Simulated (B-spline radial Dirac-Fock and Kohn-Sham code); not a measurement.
# Pa⁶³⁺: scattering cross sections and density moments

System: protactinium as Pa⁶³⁺ in the configuration [Ar] 3d10.

Level of theory: Dirac-Fock densities; a radial atomic solver.

| Property | Result |
| --- | --- |
| Sum of ⟨r⟩ | 2.999 bohr |
| Sum of ⟨r²⟩ | 0.4458 bohr² |
| Sum of ⟨1/r⟩ | 621.61 per bohr |
| Langevin diamagnetic susceptibility | -0.353 × 10⁻⁶ cm³/mol |
| Lamb shielding (α²/3)Σ⟨1/r⟩ | 11030 ppm |

Coherent scattering is the Thomson cross section weighted by f₀², without anomalous dispersion; incoherent scattering is Klein-Nishina weighted by S. The Lamb formula is the non-relativistic shielding expression. Electron correlation is left out. A dash stands where the photon energy is too low for the impulse approximation behind that column.

| hν (keV) | coherent (b) | incoherent (b) | incoherent per electron (b) |
| --- | --- | --- | --- |
| 1 | 521.2 | – | – |
| 2 | 520.0 | – | – |
| 5 | 511.8 | – | – |
| 8.0478 | 496.8 | – | – |
| 10 | 484.1 | – | – |
| 20 | 395.2 | – | – |
| 50 | 168.2 | 5.610 | 0.200 |
| 1000 | 1.063 | 5.719 | 0.204 |

Incoherent scattering overtakes coherent scattering between 50 and 1000 keV.

Values without a named source are computed, but for edge energies of neutral atoms, which are taken from tables.
